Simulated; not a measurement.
## BSi34H36 nanodot (central Si replaced) (charge 0, multiplicity 2)

Method: the program with PBE-D3(BJ)/def2-SVP.

```
Property                                        Value
--------------------------------------  -------------
highest occupied spin orbital                -5.73 eV
dipole moment                                  0.08 D
vertical electron affinity (Delta-SCF)        4.11 eV
total energy                            -9881.8250 Ha
```

Bonded distances (Å): B1–Si2 2.010, B1–Si3 2.010, B1–Si4 2.065, B1–Si5 2.064, Si2–Si6 2.367, Si2–Si8 2.367, Si2–Si11 2.362, Si3–Si7 2.367, Si3–Si9 2.367, Si3–Si12 2.363, Si4–Si10 2.395, Si4–Si14 2.361, Si4–Si15 2.361, Si5–Si13 2.395, Si5–Si16 2.361, Si5–Si17 2.361, Si6–Si18 2.354, Si6–Si20 2.354, Si6–H36 1.511, Si7–Si18 2.354, Si7–Si21 2.354, Si7–H37 1.511, Si8–Si19 2.354, Si8–Si22 2.354, Si8–H38 1.511, Si9–Si19 2.354, Si9–Si23 2.354, Si9–H39 1.511, Si10–Si20 2.351, Si10–Si21 2.350, Si10–H40 1.514, Si11–Si24 2.354, Si11–Si25 2.354, Si11–H41 1.512, Si12–Si26 2.354, Si12–Si27 2.354, Si12–H42 1.512, Si13–Si22 2.350, Si13–Si23 2.351, Si13–H43 1.514, Si14–Si24 2.354, Si14–Si28 2.353, Si14–H44 1.512, Si15–Si26 2.354, Si15–Si29 2.353, Si15–H45 1.512, Si16–Si25 2.354, Si16–Si28 2.353, Si16–H46 1.512, Si17–Si27 2.354, Si17–Si29 2.353, Si17–H47 1.512, Si18–Si30 2.356, Si18–H48 1.513, Si19–Si30 2.356, Si19–H49 1.513, Si20–Si31 2.354, Si20–H50 1.513, Si21–Si32 2.354, Si21–H51 1.513, Si22–Si33 2.354, Si22–H52 1.513, Si23–Si34 2.354, Si23–H53 1.513, Si24–Si31 2.354, Si24–H54 1.512, Si25–Si33 2.354, Si25–H55 1.512, Si26–Si32 2.354, Si26–H56 1.512, Si27–Si34 2.354, Si27–H57 1.512, Si28–Si35 2.357, Si28–H58 1.512, Si29–Si35 2.357, Si29–H59 1.512, Si30–H60 1.509, Si30–H61 1.509, Si31–H62 1.509, Si31–H63 1.510, Si32–H64 1.509, Si32–H65 1.509, Si33–H66 1.509, Si33–H67 1.509, Si34–H68 1.509, Si34–H69 1.510, Si35–H70 1.510, Si35–H71 1.510. Angles (°): Si2–B1–Si3 115.3, Si2–B1–Si4 110.5, Si2–B1–Si5 110.7, Si3–B1–Si4 110.6, Si3–B1–Si5 110.5, Si4–B1–Si5 97.9, B1–Si2–Si6 113.8, B1–Si2–Si8 113.6, B1–Si2–Si11 117.4, Si6–Si2–Si8 102.0, Si6–Si2–Si11 104.3, Si8–Si2–Si11 104.2, B1–Si3–Si7 113.6, B1–Si3–Si9 113.7, B1–Si3–Si12 117.4, Si7–Si3–Si9 102.0, Si7–Si3–Si12 104.2, Si9–Si3–Si12 104.2, B1–Si4–Si10 108.2, B1–Si4–Si14 118.9, B1–Si4–Si15 118.8, Si10–Si4–Si14 101.9, Si10–Si4–Si15 102.0, Si14–Si4–Si15 104.5, B1–Si5–Si13 108.2, B1–Si5–Si16 118.8, B1–Si5–Si17 118.9, Si13–Si5–Si16 102.0, Si13–Si5–Si17 101.9, Si16–Si5–Si17 104.5, Si2–Si6–Si18 109.1, Si2–Si6–Si20 106.3, Si2–Si6–H36 109.5, Si18–Si6–Si20 109.6, Si18–Si6–H36 111.0, Si20–Si6–H36 111.2, Si3–Si7–Si18 109.2, Si3–Si7–Si21 106.4, Si3–Si7–H37 109.5, Si18–Si7–Si21 109.5, Si18–Si7–H37 110.9, Si21–Si7–H37 111.2, Si2–Si8–Si19 109.2, Si2–Si8–Si22 106.4, Si2–Si8–H38 109.5, Si19–Si8–Si22 109.5, Si19–Si8–H38 110.9, Si22–Si8–H38 111.2, Si3–Si9–Si19 109.1, Si3–Si9–Si23 106.3, Si3–Si9–H39 109.5, Si19–Si9–Si23 109.6, Si19–Si9–H39 111.0, Si23–Si9–H39 111.2, Si4–Si10–Si20 110.4, Si4–Si10–Si21 110.3, Si4–Si10–H40 103.5, Si20–Si10–Si21 110.0, Si20–Si10–H40 111.1, Si21–Si10–H40 111.3, Si2–Si11–Si24 109.4, Si2–Si11–Si25 109.4, Si2–Si11–H41 108.6, Si24–Si11–Si25 108.2, Si24–Si11–H41 110.6, Si25–Si11–H41 110.7, Si3–Si12–Si26 109.4, Si3–Si12–Si27 109.4, Si3–Si12–H42 108.6, Si26–Si12–Si27 108.2, Si26–Si12–H42 110.7, Si27–Si12–H42 110.6, Si5–Si13–Si22 110.3, Si5–Si13–Si23 110.4, Si5–Si13–H43 103.6, Si22–Si13–Si23 110.0, Si22–Si13–H43 111.3, Si23–Si13–H43 111.1, Si4–Si14–Si24 109.8, Si4–Si14–Si28 107.9, Si4–Si14–H44 106.8, Si24–Si14–Si28 110.3, Si24–Si14–H44 111.2, Si28–Si14–H44 110.9, Si4–Si15–Si26 109.8, Si4–Si15–Si29 108.0, Si4–Si15–H45 106.8, Si26–Si15–Si29 110.2, Si26–Si15–H45 111.2, Si29–Si15–H45 110.8, Si5–Si16–Si25 109.8, Si5–Si16–Si28 107.9, Si5–Si16–H46 106.8, Si25–Si16–Si28 110.2, Si25–Si16–H46 111.2, Si28–Si16–H46 110.8, Si5–Si17–Si27 109.8, Si5–Si17–Si29 107.8, Si5–Si17–H47 106.8, Si27–Si17–Si29 110.2, Si27–Si17–H47 111.2, Si29–Si17–H47 110.9, Si6–Si18–Si7 106.6, Si6–Si18–Si30 109.5, Si6–Si18–H48 110.3, Si7–Si18–Si30 109.5, Si7–Si18–H48 110.3, Si30–Si18–H48 110.6, Si8–Si19–Si9 106.6, Si8–Si19–Si30 109.5, Si8–Si19–H49 110.2, Si9–Si19–Si30 109.5, Si9–Si19–H49 110.3, Si30–Si19–H49 110.6, Si6–Si20–Si10 104.9, Si6–Si20–Si31 111.4, Si6–Si20–H50 110.2, Si10–Si20–Si31 110.2, Si10–Si20–H50 108.7, Si31–Si20–H50 111.3, Si7–Si21–Si10 105.0, Si7–Si21–Si32 111.3, Si7–Si21–H51 110.0, Si10–Si21–Si32 110.2, Si10–Si21–H51 108.7, Si32–Si21–H51 111.4, Si8–Si22–Si13 105.0, Si8–Si22–Si33 111.3, Si8–Si22–H52 110.0, Si13–Si22–Si33 110.2, Si13–Si22–H52 108.7, Si33–Si22–H52 111.4, Si9–Si23–Si13 104.9, Si9–Si23–Si34 111.4, Si9–Si23–H53 110.2, Si13–Si23–Si34 110.2, Si13–Si23–H53 108.7, Si34–Si23–H53 111.3, Si11–Si24–Si14 104.8, Si11–Si24–Si31 109.2, Si11–Si24–H54 111.2, Si14–Si24–Si31 110.1, Si14–Si24–H54 110.7, Si31–Si24–H54 110.7, Si11–Si25–Si16 104.9, Si11–Si25–Si33 109.2, Si11–Si25–H55 111.1, Si16–Si25–Si33 110.0, Si16–Si25–H55 110.6, Si33–Si25–H55 110.9, Si12–Si26–Si15 104.9, Si12–Si26–Si32 109.2, Si12–Si26–H56 111.1, Si15–Si26–Si32 110.1, Si15–Si26–H56 110.6, Si32–Si26–H56 110.9, Si12–Si27–Si17 104.8, Si12–Si27–Si34 109.2, Si12–Si27–H57 111.2, Si17–Si27–Si34 110.1, Si17–Si27–H57 110.7, Si34–Si27–H57 110.7, Si14–Si28–Si16 102.2, Si14–Si28–Si35 110.0, Si14–Si28–H58 111.9, Si16–Si28–Si35 109.8, Si16–Si28–H58 111.9, Si35–Si28–H58 110.7, Si15–Si29–Si17 102.2, Si15–Si29–Si35 109.8, Si15–Si29–H59 111.9, Si17–Si29–Si35 110.0, Si17–Si29–H59 111.9, Si35–Si29–H59 110.7, Si18–Si30–Si19 107.3, Si18–Si30–H60 110.3, Si18–Si30–H61 110.3, Si19–Si30–H60 110.3, Si19–Si30–H61 110.3, H60–Si30–H61 108.4, Si20–Si31–Si24 107.6, Si20–Si31–H62 109.9, Si20–Si31–H63 110.0, Si24–Si31–H62 110.9, Si24–Si31–H63 110.2, H62–Si31–H63 108.3, Si21–Si32–Si26 107.6, Si21–Si32–H64 109.9, Si21–Si32–H65 110.0, Si26–Si32–H64 110.9, Si26–Si32–H65 110.2, H64–Si32–H65 108.3, Si22–Si33–Si25 107.6, Si22–Si33–H66 109.9, Si22–Si33–H67 110.0, Si25–Si33–H66 110.9, Si25–Si33–H67 110.2, H66–Si33–H67 108.3, Si23–Si34–Si27 107.6, Si23–Si34–H68 109.9, Si23–Si34–H69 110.0, Si27–Si34–H68 110.9, Si27–Si34–H69 110.2, H68–Si34–H69 108.3, Si28–Si35–Si29 109.7, Si28–Si35–H70 109.8, Si28–Si35–H71 109.8, Si29–Si35–H70 109.8, Si29–Si35–H71 109.8, H70–Si35–H71 108.1.
Charge 0, spin multiplicity 2.
